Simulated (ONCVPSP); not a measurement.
**Cr (Z = 24): ONCV pseudisation with PBE, scalar-relativistic reference atom.**

ONCVPSP 4.0.1 was run on this input:

```
# ATOM AND REFERENCE CONFIGURATION
# atsym  z   nc   nv     iexc    psfile
  Cr 24.00    3    4        4      upf
#
#   n    l    f
    1    0    2.00
    2    0    2.00
    2    1    6.00
    3    0    2.00
    3    1    6.00
    3    2    5.00
    4    0    1.00
#
# PSEUDOPOTENTIAL AND OPTIMIZATION
# lmax
    3
#
#   l,   rc,      ep,       ncon, nbas, qcut
    0    1.65    0.00    3    6    8.90
    1    1.05    0.00    4    8    6.80
    2    1.35    0.00    4    8   12.00
    3    1.25    0.20    4    8   10.20
#
# LOCAL POTENTIAL
# lloc, lpopt,  rc(5),   dvloc0
    4    5    0.90    1.00
#
# VANDERBILT-KLEINMAN-BYLANDER PROJECTORs
# l, nproj, debl
    0    2    2.70
    1    2    2.80
    2    2    0.50
    3    2    1.60
#
# MODEL CORE CHARGE
# icmod, fcfact, rcfact
    0    0.00    0.00
#
# LOG DERIVATIVE ANALYSIS
# epsh1, epsh2, depsh
   -4.00    5.00    0.02
#
# OUTPUT GRID
# rlmax, drl
    6.00    0.01
#
# TEST CONFIGURATIONS
# ncnf
    4
# nvcnf
#   n    l    f
    4
    3    0    2.00
    3    1    6.00
    3    2    5.00
    4    0    0.00
#
    4
    3    0    2.00
    3    1    6.00
    3    2    4.00
    4    0    0.00
#
    4
    3    0    2.00
    3    1    6.00
    3    2    3.00
    4    0    0.00
#
    4
    3    0    1.00
    3    1    6.00
    3    2    5.00
    4    0    1.00
#
```

Command:

```bash
oncvpsp.x < Cr.dat > Cr.out
```

Resulting log (shortened: citation, most of the input echo, consistency checks and plot data are left out):

```
ONCVPSP  (Optimized Norm-Conservinng Vanderbilt PSeudopotential)
scalar-relativistic version 4.0.1

#   n    l    f        energy (Ha)
    1    0    2.00    -2.1612152E+02
    2    0    2.00    -2.4517176E+01
    2    1    6.00    -2.0605301E+01
    3    0    2.00    -2.7191384E+00
    3    1    6.00    -1.6700090E+00
    3    2    5.00    -1.0706025E-01
    4    0    1.00    -1.4726729E-01

Reference configufation results
  iterations    45
  all-electron total energy (Ha)   -1.05052795D+03

Begin loop to  construct optimized pseudo wave functions
and semi-local pseudopoentials for all angular momenta

Calculating optimized projector #   1

 for l=   0

    Fraction of norm inside rc  0.969379
    Optimizing pswf for qcut=   8.89 a_B^-1,  ecut=  39.51 Ha
    Residual kinetic energy error=  6.46D-08 Ha

    Energy error per electron        Cutoff
         Ha          eV             Ha
         0.01000     0.27211        7.55
         0.00100     0.02721       19.53
         0.00010     0.00272       25.26
         0.00001     0.00027       29.48

Calculating optimized projector #   2

 for l=   0

    Fraction of norm inside rc  0.051437
    Optimizing pswf for qcut=   8.89 a_B^-1,  ecut=  39.51 Ha
    Residual kinetic energy error=  9.37D-09 Ha

    Energy error per electron        Cutoff
         Ha          eV             Ha
         0.01000     0.27211        5.21
         0.00100     0.02721       15.21
         0.00010     0.00272       23.28
         0.00001     0.00027       28.89

   Wellstate for l =  1  n =  5
     eigenvalue =   1.1300
     asymptotic potential =   1.6300
     half-point radius =  4.2025

Calculating optimized projector #   1

 for l=   1

    Fraction of norm inside rc  0.645960
    Optimizing pswf for qcut=   6.78 a_B^-1,  ecut=  23.00 Ha
    Residual kinetic energy error=  1.79D-03 Ha

    Energy error per electron        Cutoff
         Ha          eV             Ha
         0.01000     0.27211       19.13
         0.00100     0.02721       24.35
         0.00010     0.00272       46.71
         0.00001     0.00027      114.39

Calculating optimized projector #   2

 for l=   1

    Fraction of norm inside rc  0.040300
    Optimizing pswf for qcut=   6.78 a_B^-1,  ecut=  23.00 Ha
    Residual kinetic energy error=  4.99D-04 Ha

    Energy error per electron        Cutoff
         Ha          eV             Ha
         0.01000     0.27211       15.37
         0.00100     0.02721       21.24
         0.00010     0.00272       27.87
         0.00001     0.00027       72.54

   Wellstate for l =  2  n =  4
     eigenvalue =   0.3929
     asymptotic potential =   0.8929
     half-point radius =  5.6197

Calculating optimized projector #   1

 for l=   2

    Fraction of norm inside rc  0.556084
    Optimizing pswf for qcut=  12.00 a_B^-1,  ecut=  72.01 Ha
    Residual kinetic energy error=  6.63D-06 Ha

    Energy error per electron        Cutoff
         Ha          eV             Ha
         0.01000     0.27211       41.93
         0.00100     0.02721       51.53
         0.00010     0.00272       59.34
         0.00001     0.00027       67.89

Calculating optimized projector #   2

 for l=   2

    Fraction of norm inside rc  0.102621
    Optimizing pswf for qcut=  12.00 a_B^-1,  ecut=  72.01 Ha
    Residual kinetic energy error=  2.05D-07 Ha

    Energy error per electron        Cutoff
         Ha          eV             Ha
         0.01000     0.27211       36.13
         0.00100     0.02721       47.32
         0.00010     0.00272       56.46
         0.00001     0.00027       63.06

   Wellstate for l =  3  n =  4
     eigenvalue =   0.2000
     asymptotic potential =   0.7000
     half-point radius = 13.7715

   Wellstate for l =  3  n =  5
     eigenvalue =   1.8000
     asymptotic potential =   2.3000
     half-point radius =  4.2988

Calculating optimized projector #   1

 for l=   3

    Fraction of norm inside rc  0.000024
    Optimizing pswf for qcut=  10.20 a_B^-1,  ecut=  52.06 Ha
    Residual kinetic energy error=  8.62D-10 Ha

    Energy error per electron        Cutoff
         Ha          eV             Ha
         0.01000     0.27211        0.44
         0.00100     0.02721        0.99
         0.00010     0.00272        2.65
         0.00001     0.00027        8.75

Calculating optimized projector #   2

 for l=   3

    Fraction of norm inside rc  0.023036
    Optimizing pswf for qcut=  10.20 a_B^-1,  ecut=  52.06 Ha
    Residual kinetic energy error=  2.30D-06 Ha

    Energy error per electron        Cutoff
         Ha          eV             Ha
         0.01000     0.27211       11.65
         0.00100     0.02721       24.45
         0.00010     0.00272       36.95
         0.00001     0.00027       46.74

Construct Vanderbilt / Kleinmman-Bylander projectors

B matrix Hermiticity error, ll=   0
   1   2    1.7975E-04

  Orthonormal projector coefficients  1.0934E+01  1.6865E+00

B matrix Hermiticity error, ll=   1
   1   2   -2.5351E-04

  Orthonormal projector coefficients  6.3921E+00  9.9610E-01

B matrix Hermiticity error, ll=   2
   1   2    3.4222E-05

  Orthonormal projector coefficients -6.3870E+00 -1.8284E+00

B matrix Hermiticity error, ll=   3
   1   2    2.1790E-07

  Orthonormal projector coefficients -3.4624E+00 -6.2512E-01

Pseudoatom total energy  -86.653787

Diagnostic tests using Vanderbilt-Kleinman-Bylander pseudopotentials
  1 or more projectors used as specified by nproj input data

   l    rcore       rmatch      e in        delta e   norm test  slope test

   0   1.6540567   1.7042775  -2.7191384   0.0000024   1.0001487   1.0001327
   0   1.6540567   1.7042775  -0.1472673   0.0000022   1.0000265   1.0000165

   1   1.0560922   1.0881575  -1.6700090  -0.0000249   1.0001314   1.0001721
   1   1.0560922   1.0881575   1.1299910   0.0000146   1.0003611   1.0003611

   2   1.3577413   1.3989653  -0.1070602   0.0000005   1.0000715   1.0000692
   2   1.3577413   1.3989653   0.3929398  -0.0000020   1.0001626   1.0001626

   3   1.2561552   1.2942948   0.2000000   0.0000456   1.0000668   1.0000668
   3   1.2561552   1.2942948   1.8000000   0.0000781   1.0001107   1.0001107

 Testing for bound ghosts
   n   l    E NL Schr. Eq   E Basis Diag.   E Cutoff

   1   0       -2.719136       -2.719133     47.09
   2   0       -0.147265       -0.073513     47.09

   2   1       -1.670034       -1.667834    270.96

   3   2       -0.107060       -0.089804    186.63

 Testing for highly-localized positive-energy ghosts
       l    <radius>/rc     E Basis Diag.   E Cutoff

Test configuration 0

   n   l     f        eae           eps        diff
   1   0  2.0000 -216.12151506
   2   0  2.0000  -24.51717551
   2   1  6.0000  -20.60530078
   3   0  2.0000   -2.71913842   -2.71913603    2.39D-06
   3   1  6.0000   -1.67000899   -1.67003390   -2.49D-05
   3   2  5.0000   -0.10706025   -0.10705978    4.64D-07
   4   0  1.0000   -0.14726729   -0.14726505    2.24D-06

    Total energies and differences
      AE_ref= -1.05052795D+03  AE_tst= -1.05052795D+03  dif=  0.00D+00
      PS_ref= -8.66537865D+01  PS_tst= -8.66537865D+01  dif= -5.68D-14
      PSP excitation error=  5.68D-14

Test configuration 1

   n   l     f        eae           eps        diff
   1   0  2.0000 -216.38041077
   2   0  2.0000  -24.76630002
   2   1  6.0000  -20.85527375
   3   0  2.0000   -2.97610283   -2.97559206    5.11D-04
   3   1  6.0000   -1.92842173   -1.92829093    1.31D-04
   3   2  5.0000   -0.36288425   -0.36293709   -5.28D-05

    Total energies and differences
      AE_ref= -1.05052795D+03  AE_tst= -1.05027432D+03  dif=  2.54D-01
      PS_ref= -8.66537865D+01  PS_tst= -8.64001974D+01  dif=  2.54D-01
      PSP excitation error=  4.22D-05

Test configuration 2

   n   l     f        eae           eps        diff
   1   0  2.0000 -216.90515256
   2   0  2.0000  -25.30647823
   2   1  6.0000  -21.39391800
   3   0  2.0000   -3.49658088   -3.49710118   -5.20D-04
   3   1  6.0000   -2.44236908   -2.44257502   -2.06D-04
   3   2  4.0000   -0.83993251   -0.83979729    1.35D-04

    Total energies and differences
      AE_ref= -1.05052795D+03  AE_tst= -1.04968441D+03  dif=  8.44D-01
      PS_ref= -8.66537865D+01  PS_tst= -8.58102500D+01  dif=  8.44D-01
      PSP excitation error=  9.46D-06

Test configuration 3

psatom: WARNING lschvkbb convergence error n,l,iter=   3   2   3
ea(ii),et,emin,emax -1.070598E-01 -1.177658E-01 -1.177658E-01 -1.177658E-01
run_config: WARNING for fully non-local PS atom, stg. 1
 WARNING no output for configuration 4

Test configuration 4

   n   l     f        eae           eps        diff
   1   0  2.0000 -216.75539299
   2   0  2.0000  -25.07032269
   2   1  6.0000  -21.16536333
   3   0  1.0000   -3.21169632   -3.21992389   -8.23D-03
   3   1  6.0000   -2.15532420   -2.15911197   -3.79D-03
   3   2  5.0000   -0.54856181   -0.55031493   -1.75D-03
   4   0  1.0000   -0.42450312   -0.42418098    3.22D-04

    Total energies and differences
      AE_ref= -1.05052795D+03  AE_tst= -1.04757880D+03  dif=  2.95D+00
      PS_ref= -8.66537865D+01  PS_tst= -8.37002543D+01  dif=  2.95D+00
      PSP excitation error= -4.39D-03
```

The run took about 6.7 s on one core of a shared server CPU.
